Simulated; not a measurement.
Correlation energies of `CC[SiH]1CO1` by basis set

```xyz
13

C     0.8630    1.7863   -0.3209
C     0.7586    0.2933   -0.6351
Si   -0.1668   -0.6574    0.6653
C    -1.4036   -1.9251    0.3145
O    -1.8272   -0.5560    0.6691
H     1.4301    2.3143   -1.0910
H     1.3661    1.9614    0.6338
H    -0.1248    2.2489   -0.2619
H     0.2521    0.1315   -1.5915
H     1.7579   -0.1466   -0.7334
H     0.4762   -0.5877    2.0009
H    -1.7054   -2.6645    1.0539
H    -1.6763   -2.1985   -0.7036
```

Total charge 0; spin multiplicity 1. All single points use the PBE0-D4/def2-TZVP geometry. It is one conformer, not always the lowest. Frozen core, restricted reference. CBS rows extrapolate triple and quadruple zeta; past MP2 they add the triple-zeta difference.

```tsv
basis	HF (Eh)	MP2 corr.	CCSD corr.	(T)	CCSD(T) total
def2-SVP	-481.79321	-0.70646	-0.76173	?	?
def2-TZVPP	-482.12960	-0.87671	?	-0.03742	?
def2-QZVPP	?	-0.93727	–	–	–
CBS(def2)	?	-0.98214	-1.02667	as TZ	?
```

Problem. Fill in the withheld values. (Estimate.)

Solution. The program gave: def2-SVP (T): -0.02280; def2-SVP CCSD(T) total: -482.57774; def2-TZVPP CCSD corr.: -0.92124; def2-TZVPP CCSD(T) total: -483.08826; def2-QZVPP HF (Eh): -482.14822; CBS(def2) HF (Eh): -482.15079; CBS(def2) CCSD(T) total: -483.21488.

Wall times of runs on this molecule (13 atoms): PBE0-D4/def2-SVP single point, 1.2 s; PBE0-D4/def2-TZVPP single point, 3.2 s; PBE0-D4/def2-QZVPP single point, 9 s; MP2/def2-QZVPP single point, 30 s; PBE0-D4/def2-TZVP vibrational analysis, 3.1 min; CCSD(T)/def2-TZVPP single point, 3.6 min. They ran on 4 threads of Arm Neoverse V1. The hosts were shared, so the times are rough. The program was a development build.
